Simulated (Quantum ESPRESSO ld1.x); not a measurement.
Np12+, 81 electrons, occupied as [Hg] 6p1. Calculated with ld1.x of Quantum ESPRESSO 7.5: Dirac Kohn-Sham, LDA (Slater exchange, Perdew-Zunger correlation), spin-unpolarised, spherical densities, point nucleus; open shells are shared between the two j in proportion to 2j + 1.

Unscreened Slater integrals over Kohn-Sham orbitals (hartree). Large and small components are both included.

F0(6p3/2,6p3/2): 0.61059
F2(6p3/2,6p3/2): 0.33623
F0(6p3/2,6p1/2): 0.63484
G2(6p3/2,6p1/2): 0.33066
F0(6p3/2,6s1/2): 0.65006
G1(6p3/2,6s1/2): 0.39994
F0(6p3/2,5d5/2): 0.72467
F2(6p3/2,5d5/2): 0.27302
G1(6p3/2,5d5/2): 0.079469
G3(6p3/2,5d5/2): 0.080283
F0(6p3/2,5d3/2): 0.72860
F2(6p3/2,5d3/2): 0.26733
G1(6p3/2,5d3/2): 0.074101
G3(6p3/2,5d3/2): 0.075986
F0(6p1/2,6p1/2): 0.66450
F0(6p1/2,6s1/2): 0.68331
G1(6p1/2,6s1/2): 0.47472
F0(6p1/2,5d5/2): 0.77523
G3(6p1/2,5d5/2): 0.11178
F0(6p1/2,5d3/2): 0.77985
G1(6p1/2,5d3/2): 0.11040
F0(6s1/2,6s1/2): 0.70464
F0(6s1/2,5d5/2): 0.81092
G2(6s1/2,5d5/2): 0.15159
F0(6s1/2,5d3/2): 0.81615
G2(6s1/2,5d3/2): 0.13815
F0(5d5/2,5d5/2): 1.0672
F2(5d5/2,5d5/2): 0.56821
F4(5d5/2,5d5/2): 0.38919
F0(5d5/2,5d3/2): 1.0820
F2(5d5/2,5d3/2): 0.57508
G2(5d5/2,5d3/2): 0.57326
G4(5d5/2,5d3/2): 0.39273
F0(5d3/2,5d3/2): 1.0977
F2(5d3/2,5d3/2): 0.58360

Time and hardware: the run behind this took 1.1 s on one thread (processor not recorded).
